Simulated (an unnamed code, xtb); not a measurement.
**Ranking isomers of C4H8OSi**

7 gas-phase structures of C4H8OSi, from a drawn sample of its isomers (lower ones may exist). Each was relaxed with GFN2-xTB; where two conformers were screened, the lower at r2SCAN-D4/def2-SVP is listed:

A. `C#C[Si@H](C)OC`, a singlet
B. `CC[Si@@H]1C=CO1`, a singlet
C. `C#C[Si@H](O)CC`, a singlet
D. `C=C1C[C@@H]1O[SiH3]`, a singlet
E. `C#C[SiH2]OCC`, a singlet
F. `C[Si@@H]1C=CCO1`, a singlet
G. `[SiH3]O[C@@H]1C=CC1`, a singlet

Q: Estimate their order in r2SCAN-D4/def2-SVP energy at these geometries, lowest first.

A: Calculated order at r2SCAN-D4/def2-SVP: F (0.0), B (22.1), C (24.3), A (31.8), E (40.8), G (45.7), D (53.9) kcal/mol.

Energies above the lowest of each column, in kcal/mol; the last columns are at B3LYP-D3(BJ)/def2-SVP geometries and were run for some of them only (a dash: not run or not comparable):

```csv
structure,GFN2-xTB,HF/STO-3G,r2SCAN-D4/def2-SVP,B3LYP-D3(BJ)/def2-SVP,CCSD(T)/def2-SVP + ΔMP2/def2-TZVPP
F,0.0,0.0,0.0,0.0,0.0
B,25.5,28.8,22.1,22.2,21.8
C,27.1,41.2,24.3,21.2,14.6
A,29.5,38.2,31.8,–,–
E,21.4,49.1,40.8,–,–
G,5.9,53.4,45.7,–,–
D,12.6,72.1,53.9,–,–
```

Every level run on F puts it lowest or level with the lowest. CCSD(T)/def2-SVP + ΔMP2/def2-TZVPP orders those it was run on as F (0.0), C (14.6), B (21.8) kcal/mol. Some further structures that were screened fall inside this span and aren't listed. Flexible structures stand in one conformer each, not always the lowest. Frequencies (GFN2-xTB) were run for B, C, F alone. The ΔMP2 step shifts differences by up to 3.1 kcal/mol, which makes them less sure. ΔMP2 is the change of the MP2 energy from the smaller to the larger basis.

Over these structures GFN2-xTB departs from r2SCAN-D4/def2-SVP by 16.9 kcal/mol on average once a common shift is removed. The r2SCAN-D4/def2-SVP energy: about 2.8 s on a shared host (unnamed code).

Hardware for the timed runs behind this: 2 threads of Arm Neoverse V1. The machines were shared with other jobs. The unnamed code was a development build.
